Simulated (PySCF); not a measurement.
Ga(OH)3(NH3) (GaH₆NO₃), SMILES N.[OH][Ga]([OH])[OH] (of its parts, which are bonded in the computed structure), neutral, multiplicity 1.

Geometry optimised at r2SCAN-D4/def2-SVP. The values are those of a single conformer.

Two levels are set side by side: PBE/def2-TZVP (PySCF) and HF/def2-TZVP (PySCF). Same geometry, gas phase. Differences are taken from unrounded values.

| quantity | HF | PBE | PBE minus HF |
|---|---|---|---|
| orbital gap (eV) | 14.88 | 5.18 | -9.70 |
| highest occupied level (eV) | -12.24 | -6.13 | 6.11 |
| lowest empty level (eV) | 2.64 | -0.95 | -3.59 |
| dipole moment (D) | 3.05 | 3.11 | 0.07 |
| mean polarisability (bohr³) | 39.6 | 49.4 | 9.8 |

Without exact exchange PBE keeps part of each electron's self-repulsion, which lifts occupied levels and narrows the gap. PBE's more diffuse valence density responds more strongly to a field. Differences between two approximate levels are no errors against the true value.

Rough cost on one machine, each run with all the roots and properties that it gave: HF against PBE about 1/4.
